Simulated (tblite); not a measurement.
Write a Z-matrix for `C=C[SiH2][C@@H]([SiH3])[SiH2]OC` as optimised with GFN2-xTB.

Z-matrix in Å and degrees, rows numbered from 1:
```
C 
C   1  1.3226
Si  2  1.8844  1  125.10
C   3  1.9061  2  107.94  1  -109.24
Si  4  1.9015  3  112.42  2    65.64
Si  4  1.8887  3  111.98  2  -166.18
O   6  1.6210  4  102.59  3   -56.87
C   7  1.3935  6  127.05  4  -179.92
H   1  1.0804  2  122.97  3   178.86
H   1  1.0780  2  121.39  3    -1.20
H   2  1.0842  1  117.86  3  -178.83
H   3  1.4744  2  107.50  1   131.63
H   3  1.4656  2  109.34  1    13.01
H   4  1.0931  3  107.13  2   -51.37
H   5  1.4682  4  109.82  3   -57.45
H   5  1.4635  4  111.61  3    63.19
H   5  1.4695  4  109.67  3  -175.93
H   6  1.4706  4  113.26  3  -176.70
H   6  1.4715  4  112.67  3    62.09
H   8  1.0907  7  108.21  6  -177.27
H   8  1.0927  7  110.89  6   -57.43
H   8  1.0927  7  110.78  6    63.02
```

O7 (silyl ether oxygen) is bent (angle 127.1°). Si3 (SiH2 silicon) is tetrahedral (angles from 107.5° to 112.2°). Si5 (SiH3 silicon) is tetrahedral (angles from 108.0° to 111.6°). The C–Si distances run from 1.884 Å (C2–Si3, drawn single) to 1.906 Å (Si3–C4, drawn single), a spread of 0.022 Å.

The geometry is computed with GFN2-xTB (gas phase).

Point group: C1 (no symmetry element, even within 0.4 Å). Its GFN2-xTB frequencies are all real (lowest 25 cm⁻¹). One conformer, not necessarily the lowest (C1–C2–Si3–C4 -109°, C2–Si3–C4–Si5 66°, Si3–C4–Si6–O7 -57°, C4–Si6–O7–C8 180°).

Wall-clock times with 22 atoms in the input: GFN2-xTB harmonic vibrations run, 1.3 s; GFN2-xTB geometry optimisation, 1.4 s. They ran on one thread of Arm Neoverse V1. Each time covers all that its run computed. The hosts were shared, so the times are rough.
